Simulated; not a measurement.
Sg I, 106 electrons, occupied as [Rn] 5f14 6d4 7s2 (the NIST ground configuration). Method: non-relativistic Kohn-Sham, PBEsol, spin-unpolarised, spherical densities, point nucleus; relativity is left out, which matters for an element this heavy; computed with a radial shooting solver on a logarithmic mesh with Libxc functionals.

Radial electron density D(r) = 4 pi r^2 rho(r):

| r (bohr) | D(r) (e/bohr) |
|---|---|
| 0.001462 | 17.00 |
| 0.002029 | 29.06 |
| 0.002794 | 46.88 |
| 0.003848 | 71.21 |
| 0.005342 | 100.4 |
| 0.007356 | 125.9 |
| 0.01013 | 138.2 |
| 0.01406 | 134.0 |
| 0.01937 | 130.4 |
| 0.02667 | 153.8 |
| 0.03702 | 194.4 |
| 0.05099 | 197.2 |
| 0.07021 | 177.5 |
| 0.09747 | 199.2 |
| 0.1342 | 184.5 |
| 0.1848 | 145.6 |
| 0.2566 | 157.9 |
| 0.3534 | 90.17 |
| 0.4906 | 61.10 |
| 0.6756 | 59.32 |
| 0.9303 | 29.12 |
| 1.291 | 15.21 |
| 1.779 | 7.319 |
| 2.449 | 2.724 |
| 3.4 | 1.213 |
| 4.682 | 0.4739 |
| 6.448 | 0.09548 |
| 8.951 | 0.007443 |
| 12.33 | 0.0001847 |

D(r) has 5 maxima, at r = 0.0108, 0.0441, 0.109, 0.243, 0.580 bohr, and minima at 0.0179, 0.0708, 0.185, 0.453 bohr, inside which lie 1.88, 11.38, 31.70, 61.94 electrons.

Time and hardware: the calculation behind this took 0.21 s of wall time on one thread of Arm Neoverse N1. The host was shared with other jobs.
